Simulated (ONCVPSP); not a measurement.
How hard is this Pu ONCV potential?

ONCVPSP 4.0.1 input, shortened (lines: element, Z, core and valence counts, functional; n l f; lmax; l rc ep ncon nbas qcut; lloc lpopt rc5 dvloc0; l nproj debl; icmod fcfact rcfact), PBE, scalar-relativistic:

```
  Pu 94.00   13    4        4      upf
    1    0    2.00
    2    0    2.00
    2    1    6.00
    3    0    2.00
    3    1    6.00
    3    2   10.00
    4    0    2.00
    4    1    6.00
    4    2   10.00
    4    3   14.00
    5    0    2.00
    5    1    6.00
    5    2   10.00
    5    3    6.00
    6    0    2.00
    6    1    6.00
    7    0    2.00
    3
    0    2.45    0.00    3    7    4.50
    1    2.85    0.00    4    8    3.80
    2    3.00    0.33    4    8    3.70
    3    1.50    0.00    3    8    9.90
    4    5    1.10    0.00
    0    2    3.70
    1    3    2.90
    2    2    2.50
    3    3    2.00
    3    5.00    1.75
```

In the d channel the program set the typed energies aside and used 0.050, 2.550 Ha.

Question: For each optimised wave give the share of its norm inside rc, the residual kinetic energy above qcut (Ha) and the cutoffs (Ha) for errors of 10, 1, 0.1 and 0.01 mHa per electron.

Answer:

| wave | norm inside rc | residual KE | 10 mHa | 1 mHa | 0.1 mHa | 0.01 mHa |
| --- | --- | --- | --- | --- | --- | --- |
| 6s | 0.975 | 7.3e-06 | 2.6 | 6.4 | 8.3 | 9.9 |
| 7s | 0.088 | 1.4e-05 | 2.2 | 6.4 | 8.6 | 11.6 |
| 6p | 0.946 | 5.5e-06 | 4.0 | 5.1 | 6.3 | 7.4 |
| p projector 2 | 0.181 | 1.0e-04 | 4.5 | 5.3 | 7.6 | 31.6 |
| p projector 3 | 0.123 | 1.9e-02 | 8.8 | 21.5 | 40.3 | 44.7 |
| d projector 1 | 0.075 | 3.3e-06 | 2.3 | 3.9 | 5.2 | 6.5 |
| d projector 2 | 0.204 | 3.4e-04 | 5.2 | 6.1 | 10.7 | 17.9 |
| 5f | 0.645 | 3.0e-05 | 35.4 | 41.2 | 46.5 | 104.8 |
| f projector 2 | 0.070 | 3.4e-05 | 33.7 | 40.9 | 46.7 | 63.8 |
| f projector 3 | 0.113 | 2.4e-04 | 38.7 | 45.6 | 53.3 | 94.6 |

The occupied waves need 41 Ha and 47 Ha for 1 and 0.1 mHa. Note: ghosts flagged at negative energy: s at -212.9 eV; GHOST(+) flagged for p at 45.0 eV, d at 69.0 eV. A true bound ghost makes a file unfit for plane-wave use. 1 of 4 tests not solved or not reliable.

Cost: the ONCVPSP run behind this took 7.8 s (wall time) on one thread (processor not recorded).
